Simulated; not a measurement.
Task: Species: Bk2+. Configuration: [Hg] 5f(up 4.5, down 4.5) 7s2 6p(up 2, down 2) (fractional occupations, a model configuration). Calculated with a radial shooting solver on a logarithmic mesh with Libxc functionals: scalar-relativistic Kohn-Sham, LDA (Slater exchange, Perdew-Wang correlation), spin-polarised, spherical densities, finite nucleus; Fermi nuclear charge, rms radius 5.82 fm (estimated from 0.836 A^(1/3) + 0.57 fm). Some entries of the table are withheld. Estimate them.

orbital,occ.,eigenvalue (eV),<r^2> (bohr^2)
1s,2,-131986.2,0.0002250
2s,2,(1),0.003336
2p,6,-20559.40,0.003070
3s,2,(2),0.02139
3p,6,-5213.343,(3)
3d,10,-4190.907,0.01959
4s,2,-1718.995,0.09757
4p,6,-1302.824,0.1155
4d,10,-914.0890,0.1252
4f,14,-513.1780,0.1203
5s,2,(4),0.4037
5p,6,-275.1282,0.5185
5d,10,-144.2726,0.7077
6s,2,-77.0136,1.926
6p,4,-45.3039,2.957
5f,9,(5),1.659
7s,2,-18.6803,10.75

Result: 
(1) 2s eigenvalue (eV): -25213.22
(2) 3s eigenvalue (eV): -6489.499
(3) 3p <r^2> (bohr^2): 0.02342
(4) 5s eigenvalue (eV): -407.6253
(5) 5f eigenvalue (eV): -26.0795

Time and hardware: the calculation behind this took 0.4 s of wall time on one thread of Intel Xeon Platinum 8488C. The host was shared with other jobs, which can slow a run.
